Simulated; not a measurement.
Several starts with the same atoms were relaxed. [C3]−. Multiplicity 2 throughout.

Calculation: B3LYP (VWN5)-D3(BJ)/def2-TZVPD, unrestricted.

|  | start | first stationary point | final structure | point group | ΔE (kcal/mol) |
|---|---|---|---|---|---|
| A | planar ring | minimum | network as at the start; planar, 3 bonds (3 C with 2 neighbours) | C2v | 14.4 |
| B | zigzag chain | minimum | network as at the start; a linear chain C–C–C | D∞h | 0.0 |
| C | linear chain | minimum | network as at the start; a linear chain C–C–C | D∞h | 0.0 |

ΔE is the electronic energy of the final structure above the lowest one found. Bonds are judged by distance (1.2 times the sum of covalent radii, 1.32 for bridging hydrogen, 1.5 where pieces are held stiffly; atoms across a flat four-ring of two O, N, S or halogen bridges, and doubly bridged s-block atoms, are not joined). These are local relaxations, not a global search.
The multiplicity was held at 2; other spin states were not compared, and one may lie lower.
B, C: This linear structure has bending modes that are not degenerate, as happens for one component of a Π or Δ state; one real determinant describes such a state only in part.
